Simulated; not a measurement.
Here is a job for the program.
Input:
```yaml
crystal:
  periodic: [false, false, false]
  atoms:
    - {symbol: Cl, position_ang: [-0.00000000, -0.00000000, -0.07393369]}
    - {symbol: H, position_ang: [0.00000000, 0.00000000, 1.25687273]}
basis:
  gaussian:
    orbitals: cc-pVDZ
hamiltonian:
  xc: pbe0
  dispersion: d3bj
total_charge: 1
magnetization: {spin_polarized: true, initial_magnetization: 1}
```

**Question.** What does this run give for the <S^2>, total energy, number of basis functions?

**Answer.** 
The <S^2> is 0.753 and the total energy is -460.1895 Eh. The number of basis functions is 23.
